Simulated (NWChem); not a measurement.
```json
[
 {"": "A", "SMILES": "[GeH3][SnH3]", "formula": "SnGeH6", "geometry optimised at": "PBE0/def2-SVP"},
 {"": "B", "SMILES": "O=[Si]=O", "formula": "SiO2", "geometry optimised at": "PBE0/def2-SVP"},
 {"": "C", "SMILES": "[GeH3][GeH3]", "formula": "Ge2H6", "geometry optimised at": "PBE0/def2-SVP"},
 {"": "D", "SMILES": "[CH3][GeH3]", "formula": "CH6Ge", "geometry optimised at": "PBE0/def2-SVP"}
]
```

**Question.** Rank by vertical ionisation energy (ΔSCF), lowest first, as NWChem gives it at CAM-B3LYP/def2-SVP; def2 core potentials past Kr.

**Answer.** A (10.00 eV), C (10.38 eV), D (11.75 eV), B (12.41 eV)
